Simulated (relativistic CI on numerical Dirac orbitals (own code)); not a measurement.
Computed by Dirac-Coulomb-Breit CI, orbitals from a KLI potential per configuration, model QED, unscaled Slater integrals (own radial code, finite nucleus).

Configuration list (outside the closed core [Ne]): 3s2.3p6.3d10, 3s2.3p6.3d9.4s, 3s2.3p6.3d9.4p, 3s2.3p6.3d9.4d, 3s2.3p5.3d10.4s, 3s2.3p6.3d9.4f, 3s2.3p6.3d8.4s2, 3s2.3p5.3d10.4p, 3s2.3p6.3d8.4s.4p, 3s2.3p5.3d10.4d, 3s2.3p6.3d9.5s, 3s2.3p6.3d8.4s.4d, 3s2.3p6.3d8.4p2, 3s2.3p5.3d10.4f, 3s.3p6.3d10.4s, 3s2.3p5.3d9.4s2, 3s2.3p6.3d9.5p, 3s2.3p6.3d8.4p.4d, 3s2.3p6.3d9.5d, 3s2.3p5.3d9.4s.4p, 3s2.3p6.3d9.5f, 3s.3p6.3d10.4p, 3s2.3p6.3d9.5g, 3s2.3p6.3d8.4d2, 3s2.3p5.3d9.4s.4d, 3s2.3p5.3d9.4p2, 3s2.3p4.3d10.4s2, 3s.3p6.3d10.4d, 3s.3p6.3d9.4s2, 3s2.3p6.3d9.6s, 3s2.3p5.3d10.5s, 3s2.3p5.3d9.4p.4d, 3s2.3p6.3d9.6p, 3s.3p6.3d10.4f, 3s2.3p5.3d10.5p, 3s2.3p6.3d9.6d. Levels of other configurations are missing.

At this charge energies of transitions that change n are usually good to better than 1 %, and those within a shell (Δn = 0) to a few per cent.

Outline of the computed level scheme of Fm LXXIII. Lowest level of each configuration: 3s2.3p6.3d10 1S_0 at 0.00 eV; 3s2.3p6.3d9.4s 3D_3 at 3217.51 eV; 3s2.3p6.3d9.4p 3P°_2 at 3386.47 eV; 3s2.3p5.3d10.4s 3P°_2 at 4082.81 eV; 3s2.3p6.3d9.4d 3P_1 at 4129.88 eV; 3s2.3p5.3d10.4p 3D_2 at 4254.33 eV; 3s2.3p6.3d9.4f 3P°_0 at 4469.93 eV.

Some strong electric-dipole decays among the lowest 45 levels: 3s2.3p5.3d10.4s 1P°_1 → 3s2.3p6.3d10 1S_0 (1.0e+14 s⁻¹); 3s2.3p6.3d9.4p 1P°_1 → 3s2.3p6.3d10 1S_0 (6.6e+13 s⁻¹); 3s2.3p6.3d9.4p 3D°_1 → 3s2.3p6.3d10 1S_0 (4.3e+13 s⁻¹); 3s2.3p6.3d9.4p 3P°_1 → 3s2.3p6.3d10 1S_0 (1.1e+13 s⁻¹); 3s2.3p6.3d9.4d 3G_3 → 3s2.3p6.3d9.4p 3F°_2 (9.0e+12 s⁻¹); 3s2.3p6.3d9.4d 3G_4 → 3s2.3p6.3d9.4p 3F°_3 (9.0e+12 s⁻¹); 3s2.3p5.3d10.4p 3P_1 → 3s2.3p6.3d9.4p 3P°_2 (8.9e+12 s⁻¹); 3s2.3p5.3d10.4s 1P°_1 → 3s2.3p6.3d9.4s 1D_2 (7.5e+12 s⁻¹).

LS names give the leading component of a level, which can be under half, so a name can repeat, a term be missing and a line seem to break the LS rules.

Run time: the run behind this took 4 s (wall time) on one thread (processor not recorded).
